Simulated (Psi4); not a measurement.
Psi4 was given this input:
```
memory 2 GB

molecule {
-1 1
  C     1.19119079   -0.38292669    0.00717213
  C    -0.13122655    0.52167957    0.02064457
  N    -1.34791120   -0.10755068    0.08388981
  H     2.09946740    0.22915829    0.01714482
  H     1.19406526   -1.03706791    0.87919469
  H     1.20063277   -1.00631015   -0.88849714
  H     0.06822949    1.23865150   -0.89692383
  H    -0.02730219    1.17890666    0.90869617
  H    -1.45949966   -0.68300083   -0.77374348
}

set basis def2-sv(p)

energy('scs-mp2')
print_variables()
```

### Question
Give the nuclear repulsion energy at the level SCS-MP2/def2-SV(P) run with Psi4.

### Answer
75.0694 Eh

### Question
Predict the total energy from SCS-MP2/def2-SV(P).

### Answer
-133.871502 Ha

### Question
Predict the plain MP2 correlation energy, before spin-component scaling, from the SCS-MP2/def2-SV(P) run.

### Answer
-0.4341 Eh

### Question
Give the number of basis functions at the level SCS-MP2/def2-SV(P).

### Answer
54

A gas-phase anion may not be bound at this level; its values then depend on the basis.
